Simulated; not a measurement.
System: C$_{4}$H$_{13}$NSi, charge 0, multiplicity 1. 
Structure (B3LYP-D3(BJ)/def2-TZVP minimum search):
SMILES: CC(C)(C)N[SiH3]
```xyz
19

C     -1.4149    -0.4930     1.1994
C     -0.8077    -0.0181    -0.1297
C     -1.7946     0.9058    -0.8489
C     -0.4991    -1.2266    -1.0159
N      0.4354     0.7313     0.1087
Si     2.0235     0.1027     0.3213
H     -1.6347     0.3606     1.8442
H     -0.7170    -1.1444     1.7278
H     -2.3443    -1.0440     1.0380
H     -1.3785     1.2406    -1.7997
H     -2.0083     1.7885    -0.2407
H     -2.7407     0.3960    -1.0400
H     -0.0580    -0.9108    -1.9619
H      0.1944    -1.9144    -0.5258
H     -1.4133    -1.7820    -1.2276
H      0.2623     1.6300     0.5346
H      2.5748    -0.4575    -0.9359
H      2.1304    -0.9778     1.3411
H      2.8539     1.2493     0.7579
```

Property: vertical triplet-singlet gap (E(triplet) - E(singlet); each state is the SCF solution reached for its spin), in kcal/mol. Cores are frozen in the correlated levels unless marked. Open shells are spin-unrestricted. Spin-orbit coupling is left out. Non-relativistic. 

```tsv
level	program	vertical triplet-singlet gap (kcal/mol)
HF/aug-cc-pV(D+d)Z	unnamed code	111.6
PBE/def2-TZVPD	unnamed code	115.5
r2SCAN/def2-TZVPD	unnamed code	119.2
B3LYP/def2-TZVPD	unnamed code	123.0
CAM-B3LYP/def2-TZVPD	unnamed code	129.9
wB97X-V/def2-TZVPD	unnamed code	136.1
B2PLYP/def2-TZVPD	unnamed code	128.9
MP2/aug-cc-pV(D+d)Z	unnamed code	135.5
CCSD/aug-cc-pV(D+d)Z	unnamed code	126.6
```
